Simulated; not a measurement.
Molecular dynamics of C₃H₁₀FNSi

Input:

```yaml
crystal:
  periodic: [false, false, false]
  atoms:
    - { symbol: C, position_ang: [0.87793, 0.717073, 1.77408] }
    - { symbol: "N", position_ang: [1.087658, 0.356188, 0.313854] }
    - { symbol: C, position_ang: [-0.091644, -0.481142, -0.201462] }
    - { symbol: C, position_ang: [0.360916, -1.057773, -1.598153] }
    - { symbol: F, position_ang: [-0.355476, -1.571574, 0.670811] }
    - { symbol: Si, position_ang: [-1.635811, 0.655568, -0.415306] }
    - { symbol: H, position_ang: [1.820545, 1.132667, 2.167391] }
    - { symbol: H, position_ang: [0.576946, -0.145906, 2.402422] }
    - { symbol: H, position_ang: [0.096364, 1.491577, 1.850059] }
    - { symbol: H, position_ang: [1.907016, -0.321933, 0.328008] }
    - { symbol: H, position_ang: [-0.440902, -1.667029, -2.042496] }
    - { symbol: H, position_ang: [1.253858, -1.691658, -1.477175] }
    - { symbol: H, position_ang: [0.606133, -0.233915, -2.284749] }
    - { symbol: H, position_ang: [-2.643205, -0.07788, -1.145682] }
    - { symbol: H, position_ang: [-1.267202, 1.833298, -1.164433] }
    - { symbol: H, position_ang: [-2.176126, 1.039939, 0.867133] }
basis:
  gaussian: { orbitals: STO-3G }
hamiltonian:
  xc: b3lyp
  dispersion: d4
md:
  timestep: 0.25
  n_steps: 160
  ensemble: nvt_langevin
  temperature: 1000.0
  initial_velocities: maxwell_boltzmann
  seed: 216056
  friction: 0.02
scf:
  lower_state_search: "off"
```

Run as:

```bash
$ dft run input.yaml --threads 1 --pin off --max-ram 2048MiB --backend cpu --events-out ev --progress --plain --runs-dir out
```

It starts from a relaxed structure.

Output, in part (one step line in 6, the closing report, with atoms numbered from 0):

```
md step     0: t =     0.00 fs  T =   937.5 K  F+E_penalty+E_count = -15170.01946199 eV  E_kin = 1.938900 eV  (13 SCF iters)
md step     6: t =     1.50 fs  T =   762.6 K  F+E_penalty+E_count = -15169.74618176 eV  E_kin = 1.577241 eV  (19 SCF iters)
md step    12: t =     3.00 fs  T =   586.2 K  F+E_penalty+E_count = -15169.40102098 eV  E_kin = 1.212371 eV  (12 SCF iters)
md step    18: t =     4.50 fs  T =   486.7 K  F+E_penalty+E_count = -15169.24907314 eV  E_kin = 1.006654 eV  (13 SCF iters)
md step    24: t =     6.00 fs  T =   391.7 K  F+E_penalty+E_count = -15169.02044839 eV  E_kin = 0.810078 eV  (12 SCF iters)
md step    30: t =     7.50 fs  T =   325.0 K  F+E_penalty+E_count = -15168.89387296 eV  E_kin = 0.672184 eV  (13 SCF iters)
md step    36: t =     9.00 fs  T =   390.3 K  F+E_penalty+E_count = -15169.05511215 eV  E_kin = 0.807173 eV  (13 SCF iters)
md step    42: t =    10.50 fs  T =   442.7 K  F+E_penalty+E_count = -15169.09525730 eV  E_kin = 0.915536 eV  (13 SCF iters)
md step    48: t =    12.00 fs  T =   494.1 K  F+E_penalty+E_count = -15169.09162414 eV  E_kin = 1.021979 eV  (21 SCF iters)
md step    54: t =    13.50 fs  T =   619.5 K  F+E_penalty+E_count = -15169.17348447 eV  E_kin = 1.281281 eV  (20 SCF iters)
md step    60: t =    15.00 fs  T =   650.1 K  F+E_penalty+E_count = -15169.22339312 eV  E_kin = 1.344545 eV  (19 SCF iters)
md step    66: t =    16.50 fs  T =   696.7 K  F+E_penalty+E_count = -15169.16484171 eV  E_kin = 1.440840 eV  (19 SCF iters)
md step    72: t =    18.00 fs  T =   686.3 K  F+E_penalty+E_count = -15169.23040878 eV  E_kin = 1.419415 eV  (19 SCF iters)
md step    78: t =    19.50 fs  T =   704.6 K  F+E_penalty+E_count = -15169.24764190 eV  E_kin = 1.457206 eV  (19 SCF iters)
md step    84: t =    21.00 fs  T =   724.1 K  F+E_penalty+E_count = -15169.12802114 eV  E_kin = 1.497488 eV  (19 SCF iters)
md step    90: t =    22.50 fs  T =   661.3 K  F+E_penalty+E_count = -15169.06592305 eV  E_kin = 1.367620 eV  (18 SCF iters)
md step    96: t =    24.00 fs  T =   528.7 K  F+E_penalty+E_count = -15168.97534732 eV  E_kin = 1.093348 eV  (18 SCF iters)
md step   102: t =    25.50 fs  T =   449.9 K  F+E_penalty+E_count = -15168.88169235 eV  E_kin = 0.930380 eV  (18 SCF iters)
md step   108: t =    27.00 fs  T =   557.0 K  F+E_penalty+E_count = -15168.92302296 eV  E_kin = 1.151943 eV  (18 SCF iters)
md step   114: t =    28.50 fs  T =   618.8 K  F+E_penalty+E_count = -15169.04983652 eV  E_kin = 1.279804 eV  (19 SCF iters)
md step   120: t =    30.00 fs  T =   590.0 K  F+E_penalty+E_count = -15169.09096304 eV  E_kin = 1.220193 eV  (18 SCF iters)
md step   126: t =    31.50 fs  T =   672.9 K  F+E_penalty+E_count = -15169.05999129 eV  E_kin = 1.391635 eV  (18 SCF iters)
md step   132: t =    33.00 fs  T =   657.7 K  F+E_penalty+E_count = -15169.02858567 eV  E_kin = 1.360325 eV  (18 SCF iters)
md step   138: t =    34.50 fs  T =   688.5 K  F+E_penalty+E_count = -15168.94047876 eV  E_kin = 1.423987 eV  (19 SCF iters)
md step   144: t =    36.00 fs  T =   574.4 K  F+E_penalty+E_count = -15168.61327325 eV  E_kin = 1.188030 eV  (19 SCF iters)
md step   150: t =    37.50 fs  T =   660.2 K  F+E_penalty+E_count = -15168.60787760 eV  E_kin = 1.365322 eV  (19 SCF iters)
md step   156: t =    39.00 fs  T =   815.7 K  F+E_penalty+E_count = -15168.88346755 eV  E_kin = 1.686964 eV  (19 SCF iters)
md step   160: t =    40.00 fs  T =   844.6 K  F+E_penalty+E_count = -15168.84014232 eV  E_kin = 1.746713 eV  (19 SCF iters)
Total energy: -15168.84036424 eV, -557.4446015764 hartree
Atom 0 at     0.854262     0.678725     1.652219 Å, force    -0.346742    -0.660912    -1.428557 eV/Å
Atom 1 at     0.890723     0.561998     0.081537 Å, force    -1.910606     0.598395     1.296236 eV/Å
Atom 2 at    -0.172753    -0.580631    -0.261087 Å, force     1.434725    -0.536884     0.299883 eV/Å
Atom 3 at     0.540076    -1.349045    -1.519186 Å, force    -2.568119     1.501456     1.388229 eV/Å
Atom 4 at    -0.211224    -1.567047     0.805871 Å, force    -0.166421     1.027617    -1.059632 eV/Å
Atom 5 at    -1.856420     0.473338    -0.404911 Å, force     0.866432    -0.816294    -1.086215 eV/Å
Atom 6 at     1.515527     1.511502     2.022522 Å, force    -0.414073    -0.984847    -0.186431 eV/Å
Atom 7 at     1.028822    -0.346422     2.035592 Å, force     1.043671     0.340282     0.570082 eV/Å
Atom 8 at    -0.207816     0.809336     1.973230 Å, force     0.504384     0.837591    -0.424323 eV/Å
Atom 9 at     1.873621     0.313627    -0.246728 Å, force    -0.189725    -0.647302     0.623073 eV/Å
Atom 10 at     0.016276    -2.169334    -1.988128 Å, force    -0.776904    -0.430519    -0.119762 eV/Å
Atom 11 at     1.436440    -1.697602    -1.116420 Å, force     2.272798    -1.255913     1.006082 eV/Å
Atom 12 at     0.810687    -0.616859    -2.234072 Å, force     0.159085     1.221101    -1.503501 eV/Å
Atom 13 at    -2.831768    -0.291953    -1.144545 Å, force    -0.324388    -0.442072     0.631307 eV/Å
Atom 14 at    -1.638413     1.484365    -1.447344 Å, force     0.197543     0.238031     1.062908 eV/Å
Atom 15 at    -2.302060     0.855206     0.959405 Å, force     0.218338     0.010269    -1.069379 eV/Å
Dipole moment:     0.033960    -0.047573     0.032065 e Å
```

All steps were run. The mean temperature of the second half is 37 % below the set value. A run of 0.04 ps of so small a system gives no equilibrium averages. Limits of this set-up: minimal basis.

The same pairs are bonded in the first frame and the last. Pairs count as bonded within 1.25 times the sum of covalent radii (0.12 Å more for H–H).

Last frame:

```xyz
16
Properties=species:S:1:pos:R:3
C 0.854 0.679 1.652
N 0.891 0.562 0.082
C -0.173 -0.581 -0.261
C 0.540 -1.349 -1.519
F -0.211 -1.567 0.806
Si -1.856 0.473 -0.405
H 1.516 1.512 2.022
H 1.029 -0.346 2.036
H -0.208 0.809 1.973
H 1.874 0.314 -0.247
H 0.016 -2.169 -1.988
H 1.436 -1.698 -1.116
H 0.811 -0.617 -2.234
H -2.832 -0.292 -1.145
H -1.638 1.484 -1.447
H -2.302 0.855 0.959
```

Time of the run: 6.6 min on 1 thread of Arm Neoverse V2, with other jobs on the host, peak memory 0.1 GiB.
